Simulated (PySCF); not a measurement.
## Correlation energy of Ra²⁺ (radium, charge +2)

Starting occupation: [Rn]. Calculation: PySCF 2.14, in dyall-v3z with one added diffuse shell each of s, p, d, f type (34s30p20d14f, 322 functions); X2C-1e with screened-nucleus spin-orbit coupling, Gaussian nucleus. Frozen: [Kr] 4d10 4f14; 26 electrons correlated; the 238 highest virtual spinors left out.

MP2 pair energies summed by pair of shells (mhartree):

| pair | energy | share (%) |
| --- | --- | --- |
| 5d3/2-5d5/2 | -135.62 | 17.0 |
| 5d5/2-5d5/2 | -99.51 | 12.5 |
| 5d5/2-6p3/2 | -62.16 | 7.8 |
| 6p3/2-6p3/2 | -47.66 | 6.0 |
| 5d3/2-5d3/2 | -43.62 | 5.5 |
| 6p1/2-6p3/2 | -41.40 | 5.2 |
| 5d3/2-6p3/2 | -38.05 | 4.8 |
| 5d5/2-6p1/2 | -34.15 | 4.3 |
| 5d5/2-5p3/2 | -31.18 | 3.9 |
| 5d5/2-6s1/2 | -26.71 | 3.3 |
| 5d3/2-6p1/2 | -23.03 | 2.9 |
| 5d3/2-5p3/2 | -22.18 | 2.8 |
| 6p3/2-6s1/2 | -20.33 | 2.5 |
| 5d3/2-6s1/2 | -17.20 | 2.2 |
| 5d5/2-5p1/2 | -16.20 | 2.0 |
| 5p3/2-5p3/2 | -14.24 | 1.8 |
| 5p1/2-5p3/2 | -12.85 | 1.6 |
| 5d5/2-5s1/2 | -12.14 | 1.5 |
| 5d3/2-5p1/2 | -11.13 | 1.4 |
| 6p1/2-6p1/2 | -10.85 | 1.4 |
| 6p1/2-6s1/2 | -10.09 | 1.3 |
| 5p3/2-5s1/2 | -8.65 | 1.1 |
| 5d3/2-5s1/2 | -8.28 | 1.0 |
| 5p3/2-6p3/2 | -8.05 | 1.0 |
| 5p3/2-6s1/2 | -7.70 | 1.0 |
| 5p3/2-6p1/2 | -5.93 | 0.7 |
| 6s1/2-6s1/2 | -5.49 | 0.7 |
| 5p1/2-5s1/2 | -4.55 | 0.6 |
| 5p1/2-5p1/2 | -3.91 | 0.5 |
| 5p1/2-6p3/2 | -3.18 | 0.4 |

Total MP2 correlation energy: -798.07 mhartree.

The virtual space was cut to 98 spinors, which keep -726.79 of the -798.07 mhartree of MP2 correlation.

```
level  correlation energy (mhartree)
 CCSD                        -667.21
```

Diagnostics: T1 = 0.0023, largest double amplitude 0.026.

Cost of the coupled-cluster step: 150 s of wall time on 8 threads of Intel(R) Xeon(R) Platinum 8259CL CPU @ 2.50GHz (shared host), for 26 occupied and 98 virtual spinors.

Iterations:

```
Init t2, MP2 energy = -0.726792627355379
CCSD nocc = 26, nmo = 124
Init t2, MP2 energy = -0.726792627355379
Init E_corr(GCCSD) = -0.726792627355379
cycle = 1  E_corr(GCCSD) = -0.651134250793555  dE = 0.0756583766  norm(t1,t2) = 0.0570658
cycle = 2  E_corr(GCCSD) = -0.669078409274013  dE = -0.0179441585  norm(t1,t2) = 0.0112333
cycle = 3  E_corr(GCCSD) = -0.666930545302328  dE = 0.00214786397  norm(t1,t2) = 0.00234483
cycle = 4  E_corr(GCCSD) = -0.667214080498559  dE = -0.000283535196  norm(t1,t2) = 0.000502028
cycle = 5  E_corr(GCCSD) = -0.667219787709862  dE = -5.7072113e-06  norm(t1,t2) = 5.77001e-05
cycle = 6  E_corr(GCCSD) = -0.667214513417233  dE = 5.27429263e-06  norm(t1,t2) = 1.18594e-05
cycle = 7  E_corr(GCCSD) = -0.667214572789746  dE = -5.9372513e-08  norm(t1,t2) = 1.90281e-06
cycle = 8  E_corr(GCCSD) = -0.667214683444468  dE = -1.10654722e-07  norm(t1,t2) = 2.23475e-07
cycle = 9  E_corr(GCCSD) = -0.667214673425976  dE = 1.00184925e-08  norm(t1,t2) = 5.68084e-08
cycle = 10  E_corr(GCCSD) = -0.667214673331538  dE = 9.44379019e-11  norm(t1,t2) = 6.76691e-09
GCCSD converged
E(GCCSD) = -25015.11994268268  E_corr = -0.6672146733315379
```

The coupled-cluster values are those of the cut space; adding the MP2 remainder, -71.28 mhartree, estimates the full space.

This basis was not built for core-valence correlation, so the inner-shell part is incomplete.
